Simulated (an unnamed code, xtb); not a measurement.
## Isomers of CH5BCl2Si in order of energy

10 gas-phase structures of CH5BCl2Si, found in a search over its isomers (lower ones may exist). Each was relaxed with GFN2-xTB; where two conformers were screened, the lower at r2SCAN-D4/def2-SVP is listed:

A. `C[Si@H](Cl)BCl`, a singlet
B. a singlet given by its coordinates
C. `CB[SiH](Cl)Cl`, a singlet
D. `[SiH3]CB(Cl)Cl`, a singlet
E. `CB(Cl)[SiH2]Cl`, a singlet
F. `ClBC[SiH2]Cl`, a singlet
G. `C[BH2-][Si+](Cl)Cl`, a singlet
H. a singlet given by its coordinates
I. `BC[SiH](Cl)Cl`, a singlet
J. `B[Si](C)(Cl)Cl`, a singlet

B (Å):

```xyz
10

C     0.1754   -0.1128   -0.2716
B    -0.1439   -2.9211   -2.2586
Cl   -2.5154   -1.6904    0.0202
Cl    0.5280   -3.4125   -0.4842
Si   -0.8080   -1.5343   -1.0781
H    -0.2875    0.8480   -0.4809
H     0.2235   -0.2252    0.8099
H     1.1936   -0.0771   -0.6480
H     0.7737   -2.6839   -2.9558
H    -0.8869   -3.7545   -2.6320
```

Close contacts (Å): C1–Si5 1.91, B2–Cl4 1.96, B2–Si5 1.94, Cl3–Si5 2.04, Cl4–Si5 2.38, C1–H6 1.09, C1–H7 1.09, C1–H8 1.09, B2–H9 1.18, B2–H10 1.18.

H (Å):

| atom | x (Å) | y (Å) | z (Å) |
| --- | --- | --- | --- |
| C | 0.0398 | 1.3907 | 0.4450 |
| B | 1.0085 | 0.4418 | -0.4064 |
| Cl | 0.5043 | 0.5479 | -2.3824 |
| Cl | 1.5908 | -2.6896 | -1.9051 |
| Si | 0.4068 | -1.2745 | -1.0681 |
| H | -1.0174 | 1.2298 | 0.2452 |
| H | 0.2459 | 2.4436 | 0.2610 |
| H | 0.1928 | 1.2286 | 1.5112 |
| H | 2.1650 | 0.6557 | -0.3388 |
| H | -0.9519 | -1.7358 | -1.3550 |

Close contacts (Å): C1–B2 1.60, B2–Cl3 2.04, B2–Si5 1.94, Cl3–Si5 2.25, Cl4–Si5 2.03, C1–H6 1.09, C1–H7 1.09, C1–H8 1.09, B2–H9 1.18, Si5–H10 1.46.

Task: Which do you expect lowest at r2SCAN-D4/def2-SVP, and how would the others follow?

Result: Calculated order at r2SCAN-D4/def2-SVP: D (0.0), F (13.1), I (26.5), E (38.8), C (55.4), A (59.6), J (64.7), B (81.2), H (86.5), G (117.5) kJ/mol. Less than 1 kcal/mol parts C and A, so the order within that pair means little. CCSD(T)/def2-SVP + ΔMP2/def2-TZVPP after further relaxation puts F lowest instead.

Energies above the lowest of each column, in kJ/mol; the last columns are at PBE0-D3(BJ)/def2-SVP geometries and were run for some of them only (a dash: not run or not comparable):

| structure | GFN2-xTB | HF/STO-3G | r2SCAN-D4/def2-SVP | PBE0-D3(BJ)/def2-SVP | CCSD(T)/def2-SVP + ΔMP2/def2-TZVPP |
| --- | --- | --- | --- | --- | --- |
| D | 36.1 | 13.9 | 0.0 | 0.0 | 8.1 |
| F | 0.0 | 0.8 | 13.1 | 6.9 | 0.0 |
| I | 5.6 | 0.0 | 26.5 | 22.5 | 4.4 |
| E | 40.1 | 20.0 | 38.8 | – | – |
| C | 27.7 | 15.1 | 55.4 | – | – |
| A | 59.6 | 25.5 | 59.6 | – | – |
| J | 54.5 | 8.3 | 64.7 | – | – |
| B | 38.3 | 69.4 | 81.2 | – | – |
| H | 39.1 | 86.8 | 86.5 | – | – |
| G | 49.2 | 160.5 | 117.5 | – | – |

CCSD(T)/def2-SVP + ΔMP2/def2-TZVPP puts F lowest of those it was run on; r2SCAN-D4/def2-SVP picks D, PBE0-D3(BJ)/def2-SVP picks D. CCSD(T)/def2-SVP + ΔMP2/def2-TZVPP orders those it was run on as F (0.0), I (4.4), D (8.1) kJ/mol. Less than 1 kcal/mol parts I and D, so the order within that pair means little. Some further structures that were screened fall inside this span and aren't listed. Flexible structures stand in one conformer each, not always the lowest. Frequencies (PBE0-D3(BJ)/def2-SVP) were run for D, F, I alone. The ΔMP2 step shifts differences by up to 35.9 kJ/mol, which makes them less sure. ΔMP2 is the change of the MP2 energy from the smaller to the larger basis.

Over these structures GFN2-xTB departs from r2SCAN-D4/def2-SVP by 22.1 kJ/mol on average once a common shift is removed. The r2SCAN-D4/def2-SVP energy: about 1 s on a shared host (unnamed code).

Hardware used for the timed runs behind this: 2 threads of Intel Xeon 6975P-C (Granite Rapids). The machines were shared, and the unnamed code was a development build.
